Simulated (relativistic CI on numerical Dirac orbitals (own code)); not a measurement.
Radial Dirac CI calculation of Md2+.

Command:

```sh
python run_levels.py task.json out
```

Input:

```
atom Md  Z=101  charge=2  electrons=99
nucleus A=258  rms_radius_fm=5.8921
hamiltonian dirac-coulomb  breit=on  qed=on  c_scale=1
orbitals kli  potential=per-configuration
slater_scale 1
correlation none
mixing on
grid step=0.0125 r_max=107.9
scf mixing=2.5 start=green max_iterations=53 tolerance=2e-08 node_fill=0.05
configurations
  [Rn] 5f13
  [Rn] 5f12 7s
  [Rn] 5f12 6d
end
```

Output:

```
SCF 1: [Rn] 5f13
 iter      energy (Ha)   residual   last orbital (Ha)
    1    -35728.666988   3.26e+00     -3.39175
    2    -32382.814939   3.32e+01     -0.28182
    3    -35666.060632   4.11e+00     -4.84768
    4    -35784.566886   1.52e+00     -2.88731
    5    -35791.028564   8.69e-01     -2.81918
    6    -35791.322123   8.01e-01     -2.66629
    7    -35792.198583   3.35e-01     -2.17126
    8    -35792.076551   4.66e-01     -2.28749
    9    -35791.999002   5.28e-01     -2.36704
   10    -35792.239197   1.93e-01     -1.88824
   11    -35792.222896   7.95e-02     -1.55352
   12    -35792.240604   1.09e-01     -1.67082
   13    -35792.251487   6.12e-02     -1.63793
   14    -35792.250403   7.97e-03     -1.60639
   15    -35792.248358   3.73e-03     -1.60709
   16    -35792.248543   6.01e-03     -1.60502
   17    -35792.249385   1.98e-03     -1.60509
   18    -35792.249767   6.91e-04     -1.60715
   19    -35792.249563   1.39e-04     -1.60709
   20    -35792.249632   1.05e-04     -1.60703
   21    -35792.249605   3.17e-06     -1.60702
   22    -35792.249605   5.23e-06     -1.60702
   23    -35792.249605   1.03e-06     -1.60702
   24    -35792.249604   1.63e-06     -1.60702
   25    -35792.249605   5.65e-07     -1.60702
   26    -35792.249605   3.54e-07     -1.60702
   27    -35792.249605   5.27e-08     -1.60702
   28    -35792.249605   5.72e-08     -1.60702
   29    -35792.249605   2.06e-09     -1.60702
SCF 2: [Rn] 5f12 7s
 iter      energy (Ha)   residual   last orbital (Ha)
    1    -35732.876619   3.15e+00     -1.29462
    2    -33543.637743   5.68e+01     -0.19117
    3    -35685.317102   3.88e+00     -3.12552
    4    -35786.160130   1.36e+00     -1.41538
    5    -35791.381880   7.82e-01     -1.43816
    6    -35791.579879   7.13e-01     -1.33379
    7    -35791.928772   4.81e-01     -1.15705
    8    -35791.917710   4.89e-01     -1.15382
    9    -35792.103888   2.68e-02     -0.78941
   10    -35792.097108   1.80e-01     -0.89974
   11    -35792.089009   6.73e-02     -0.72748
   12    -35792.110719   4.89e-02     -0.75180
   13    -35792.106917   5.41e-04     -0.74091
   14    -35792.105693   5.22e-03     -0.73981
   15    -35792.106780   5.20e-04     -0.74077
   16    -35792.106898   1.50e-04     -0.74085
   17    -35792.106888   9.06e-05     -0.74083
   18    -35792.106873   9.18e-06     -0.74080
   19    -35792.106874   3.31e-06     -0.74080
   20    -35792.106875   5.71e-07     -0.74080
   21    -35792.106874   6.02e-07     -0.74080
   22    -35792.106874   5.46e-08     -0.74080
   23    -35792.106874   2.19e-07     -0.74080
   24    -35792.106874   3.06e-08     -0.74080
   25    -35792.106874   1.79e-08     -0.74080
SCF 3: [Rn] 5f12 6d
 iter      energy (Ha)   residual   last orbital (Ha)
    1    -35731.739390   3.16e+00     -1.71100
    2    -33012.647404   7.02e+01     -0.20320
    3    -35677.818923   3.99e+00     -3.54854
    4    -35785.518090   1.41e+00     -1.58381
      ... 9 steps not shown
   14    -35792.031318   1.35e-03     -0.66328
   15    -35792.031668   6.40e-04     -0.66325
   16    -35792.031577   2.72e-04     -0.66311
   17    -35792.031544   5.28e-05     -0.66306
   18    -35792.031533   8.36e-06     -0.66306
   19    -35792.031536   1.34e-05     -0.66306
   20    -35792.031532   4.96e-06     -0.66306
   21    -35792.031533   5.50e-07     -0.66306
   22    -35792.031533   4.13e-07     -0.66306
   23    -35792.031533   1.02e-07     -0.66306
   24    -35792.031533   2.18e-07     -0.66306
   25    -35792.031533   1.58e-08     -0.66306
orbital energies (Ha): 5p3/2 -10.5986  5d3/2 -6.2958  5d5/2 -5.7463  6s -3.0669  6p1/2 -2.1854  6p3/2 -1.6070  5f5/2 -1.0481  5f7/2 -0.9705
configuration averages (Ha): Dirac-Coulomb, Breit, QED
  5f13                        -35792.249605   53.189748   38.139413
  5f12 7s                     -35792.106874   53.194422   38.141589
  5f12 6d                     -35792.031533   53.193746   38.140411
levels: no., configuration, term, J, E (cm-1), weight
   1 5f13                   2F*  7/2              0.0  1.00
   2 5f12 7s                4H   13/2         15893.1  0.95
   3 5f13                   2F*  5/2          16062.4  1.00
   4 5f12 7s                2H   11/2         17227.4  0.64
   5 5f12 7s                4F   9/2          20083.0  0.53
   6 5f12 7s                2F   7/2          21376.2  0.40
   7 5f12 6d                4F   9/2          23803.6  0.66
   8 5f12 6d                2K   15/2         27695.8  0.53
   9 5f12 6d                4G   11/2         28258.1  0.75
  10 5f12 6d                4F   7/2          29129.1  0.44
  11 5f12 6d                4K   17/2         30001.5  0.97
  12 5f12 6d                2D   5/2          31238.9  0.18
  13 5f12 7s                4H   9/2          31648.5  0.58
  14 5f12 7s                4H   11/2         31808.3  0.65
lowest total energy -35700.951809 Ha
end: converged
```

Against the reference input this run has: SCF mixing 2.5. The reference run ends at -35700.951809 Ha with Breit and QED terms. The iteration limit was 53 against 150. The change (SCF mixing 2.5) leaves the energy and the levels as they were.

With so few configurations and no correlation, terms lie too far apart (by 10 to 50 % or more near neutrality), their order can be wrong, and levels of other configurations are missing. Levels that differ in their count of f electrons can be misplaced by tens of thousands of cm⁻¹.
